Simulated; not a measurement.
A set of 12 reactions (group exchange), with CCSD(T)/CBS values in kJ/mol:

```tsv
reaction	ΔE
`FB(F)[SeH]` + `N[SiH3]` → `N[SiH2][SeH]` + `FBF`	-25.1
`[AlH2][Se][SiH3]` + GeH₄ → `[SiH3][Se][GeH3]` + `[AlH3]`	76.1
`[CH3][GeH]([OH])[Cl]` + `BO` → `[CH3][GeH]([OH])[BH]O` + HCl	109.3
`O[SiH2]O[SiH2][SiH3]` + `BF` → `FB[SiH2][SiH3]` + `O[SiH2]O`	116.6
`CCCCCCCC` + `CC#N` → `CCCCCCCC#N` + `CC`	-1.4
`CC(=S)CF` + `CCl` → `CC(=S)CCl` + `CF`	6.0
`CCCCCC` + `CC(C)[O][Zn][F]` → `CC(C)(C)[O][Zn][F]` + `CCCCC`	-19.0
`[CH3][Ga]([CH3])[TeH]` + `CCC` → `CCC[TeH]` + `[CH3][GaH][CH3]`	166.7
`[AlH2][GeH3]` + `F/C=C/F` → `F/C=[C](\F)[AlH2]` + GeH₄	3.0
`[AlH2][Se][SiH3]` + `CCC(C)CO` → `CC[Se][SiH3]` + `C[CH]([AlH2])CO`	164.4
`C=CB(Cl)Cl` + `CC(C)CCC(C)C` → `CC(C)CB(Cl)Cl` + `C=CCC(C)C`	7.2
`CB[SiH2]O` + `[F][InH][SiH3]` → `[CH3][In]([F])[SiH3]` + `B[SiH2]O`	15.9
```

Program: an electronic-structure code. Geometries: PBE0-D4/def2-TZVP. ΔE: electronic, gas phase. CCSD(T)/CBS is the MP2 limit (def2-TZVPP, def2-QZVPP) plus CCSD(T) − MP2 in def2-TZVPP, frozen cores. This one scheme is used for every species. Double bonds are as drawn, so ΔE can hold a change between cis and trans. Functionals use def2-TZVPP. B3LYP here is the variant with VWN-RPA as its local correlation; programs differ in this. Elements past krypton have def2 core potentials. For Ga, Ge, In, Se, Te outer-core shells are correlated without core-valence functions, which leaves a few kJ/mol of doubt a bond. Scalar relativity is left out up to krypton. One conformer a species, not always the lowest.

Question: Give the mean, mean absolute and largest difference (level minus CCSD(T)/CBS, kJ/mol) for: PBE-D4, r2SCAN-D4, B3LYP-D4, ωB97X-V, ωB97M-V, B2PLYP, r2SCAN, PBE0, HF/def2-TZVPP, MP2/def2-TZVPP, CCSD(T)/def2-TZVPP, SCS-MP2/def2-QZVPP, HF/CBS(def2), CCSD/CBS(def2). (An estimate is asked.)

Answer: Computed: 
| level | mean | mean absolute | largest |
| --- | --- | --- | --- |
| PBE-D4 | -1.5 | 5.9 | -25.0 |
| r2SCAN-D4 | 1.8 | 4.0 | 10.1 |
| B3LYP-D4 | 0.7 | 3.4 | -9.2 |
| ωB97X-V | 0.8 | 3.2 | 7.7 |
| ωB97M-V | 1.0 | 2.9 | 8.4 |
| B2PLYP | 0.9 | 3.0 | 7.8 |
| r2SCAN | 1.8 | 4.3 | -10.2 |
| PBE0 | 1.0 | 5.1 | -19.9 |
| HF/def2-TZVPP | 6.6 | 8.4 | 28.1 |
| MP2/def2-TZVPP | 0.1 | 3.1 | 7.8 |
| CCSD(T)/def2-TZVPP | 0.2 | 0.9 | 5.1 |
| SCS-MP2/def2-QZVPP | 0.0 | 3.5 | 11.6 |
| HF/CBS(def2) | 6.4 | 8.6 | 29.1 |
| CCSD/CBS(def2) | 0.9 | 1.1 | 3.1 |

The largest T1 diagnostic in the set is 0.016, for `CC(C)[O][Zn][F]` (customary mark 0.02).

CCSD(T)/CBS is a level of theory with its own doubt, and the functionals carry their triple-zeta basis error, so these figures describe this set and don't rank the functionals.

Wall-clock times of runs on species here (2 to 26 atoms): PBE-D4/def2-TZVPP single point (46 runs), 0.25 to 23 s each on 2 to 6 threads, plus one NVIDIA H100 GPU for 10 of the runs; B97M-V/def2-TZVPP single point (39 runs), 0.7 to 19 s each on 2 to 6 threads, plus one NVIDIA H100 GPU for 7 of the runs; MP2/def2-QZVPP single point (33 runs), 4.3 to 40 s each on 2 to 6 threads, plus one NVIDIA H100 GPU for 8 of the runs; PBE0-D4/def2-TZVP vibrational analysis (34 runs), 1.5 s to 4.9 min each on 2 to 4 threads, plus one NVIDIA H100 GPU for 2 of the runs. They ran on various AMD EPYC, Arm Neoverse and Intel Xeon processors (where recorded). Some hosts and some GPUs were shared, and the program was a development build.
